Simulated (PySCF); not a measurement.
The aim was a calculation of C$_{2}$H$_{6}$N, charge -1, singlet, at a GFN2-xTB geometry (a state made from the parent by changing its charge) (in this run its highest filled SCF level lies above zero, so its values depend strongly on the basis, on diffuse functions most of all) with MP2/STO-3G run with PySCF.

PySCF was given this input:
```python
from pyscf import gto, scf, mp

mol = gto.Mole()
mol.atom = '''
    C     1.151260   -0.028036    0.093486
    N    -0.034819    0.231135   -0.593676
    C    -1.133800   -0.087866    0.204210
    H     1.298683   -1.117983    0.424343
    H     1.286495    0.552328    1.075359
    H     2.018235    0.223098   -0.534618
    H    -1.191461   -1.183183    0.545005
    H    -2.069329    0.116073   -0.336552
    H    -1.203649    0.487129    1.196021
'''
mol.basis = 'sto-3g'
mol.charge = -1
mol.spin = 0
mol.verbose = 5
mol.build()

mf = scf.RHF(mol)
mf.max_cycle = 2
mf.kernel()

pt = mp.MP2(mf)
pt.kernel()
print('E(MP2) = %.10f' % pt.e_tot)
```

Output, abridged:

```
SCF conv_tol_grad = None
SCF max_cycles = 2
direct_scf = True
direct_scf_tol = 1e-13
Set gradient conv threshold to 3.16228e-05
Initial guess from minao.
E1 = -330.67949715350176  E2 = 121.03788427154872  Ecoul = 140.2382753179867  Exc = -19.200391046437986
init E= -132.14590628834
cond(S) = 10.686073425938956
  HOMO = -0.111428056400932  LUMO = 0.535009084686503  gap/eV = 17.59045
  mo_energy =
[-15.45374651 -11.0883561  -11.0876676   -1.55353538  -1.13439229
  -0.84360657  -0.52240035  -0.5093871   -0.49744895  -0.37052805
  -0.33685262  -0.23358564  -0.11142806   0.53500908   0.54128191
   0.54136977   0.56118925   0.57767868   0.61548029   0.62033956
   0.71044927]
E1 = -341.74703066084425  E2 = 132.57177390539633  Ecoul = 152.33080405886474  Exc = -19.759030153468416
cycle= 1 E= -131.679550161835  delta_E= 0.466  |g|= 0.529  |ddm|= 3.57
  HOMO = 0.273492422753082  LUMO = 0.904022249548222  gap/eV = 17.15759
  mo_energy =
[-14.42588039 -10.77487217 -10.77466545  -0.72047295  -0.61165895
  -0.42329256  -0.28674685  -0.27482522  -0.2436032   -0.2198577
  -0.07074046   0.19689095   0.27349242   0.90402225   0.90477488
   0.93568476   0.95009544   0.97542033   0.98468276   1.22340127
   1.34494973]
E1 = -339.8860415556892  E2 = 130.6214734989769  Ecoul = 150.23094297635944  Exc = -19.609469477382532
cycle= 2 E= -131.768861463099  delta_E= -0.0893  |g|= 0.132  |ddm|= 0.959
SCF not converged.
SCF energy = -131.768861463099

******** <class 'pyscf.mp.mp2.RMP2'> ********
nocc = 13, nmo = 21
E1 = -339.8860415556892  E2 = 130.6214734989769  Ecoul = 150.23094297635944  Exc = -19.609469477382532
transform (ia|jb) incore
Init E(MP2) = -0.152377773573612
cycle = 1  E_corr(MP2) = -0.153000541965026  dE = -0.000622768391  norm(t2) = 0.0073959
cycle = 2  E_corr(MP2) = -0.153153947432022  dE = -0.000153405467  norm(t2) = 0.000366154
cycle = 3  E_corr(MP2) = -0.153154845723241  dE = -8.98291219e-07  norm(t2) = 2.11666e-05
cycle = 4  E_corr(MP2) = -0.153155201698167  dE = -3.55974926e-07  norm(t2) = 1.35858e-06
cycle = 5  E_corr(MP2) = -0.153155201067729  dE = 6.30438007e-10  norm(t2) = 4.01621e-08
E(RMP2) = -131.922016664167  E_corr = -0.153155201067729
E(SCS-RMP2) = -131.934439885255  E_corr = -0.16557842215547
E_corr(same-spin) = -0.021009022068236
E_corr(oppo-spin) = -0.132146178999493
E(MP2) = -131.9220166642
```

Find the mistake and give the fix.

The correlated step ran on an unconverged SCF. The run doesn't converge: `SCF not converged.`. Mend: converge the SCF first.
```diff
 mf = scf.RHF(mol)
-mf.max_cycle = 2
 mf.kernel()
```
The mended run converges to -131.92330 Eh.
